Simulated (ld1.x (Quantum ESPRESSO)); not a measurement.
## PBE TM dataset for Am, scalar-relativistic all-electron reference.

- Element: Am
- Generator: ld1.x (Quantum ESPRESSO) 7.5
- Type: norm-conserving Troullier–Martins (Kleinman–Bylander form)
- Functional: PBE
- Relativity: scalar-relativistic
- Frozen core: [Xe] 4f14 5d10
- Valence charge: 17
- Reference configuration: 5f7 6s2 6p6 6d0 7s1.75 7p0 (charge +0.25)
- Partial waves: 6p (bound): rc 1.65 bohr; 6d (bound, empty): rc 3.00 bohr; 5f (bound): rc 0.95 bohr; 6s (bound): rc 1.85 bohr
- Local potential: the s channel
- Core correction: Bessel-smoothed model core inside 0.80 bohr

Occupied shells without a wave of their own: 7s. They enter only through the test configuration that unscreens the potential, and ld1.x also counts them in the model core charge.

(1) Estimate the cutoffs (Ry, on a coarse ladder) from which the occupation-weighted sum of valence levels, in a spherical-Bessel basis at the reference potential, stays within 10 and 1 mRy of its value at 400 Ry.

(2) Does the potential have ghost states?

(3) Which valence shell sets the plane-wave cutoff?

## Answers

(1) 200 Ry and 260 Ry.

(2) No extra level below or beside the all-electron valence levels (p, d, f, s tested).

(3) 5f: its level needs 230 Ry to come within 1 mRy, against 55 Ry for 6p.

Its largest configuration-test error is -2928 meV (5f5 6s2 6p6 6d0 7s0 7p0), which is poor. 1 of 7 tests not solved or not reliable.

ld1.x takes every shell without a wave as core, so the model core holds the 7s electrons as well and exchange and correlation see them twice. This cancels in the reference configuration, but the file is broken for other ones, and its errors say nothing about a proper core correction.

The calculation behind this took 6 s of wall time on one thread (processor not recorded).
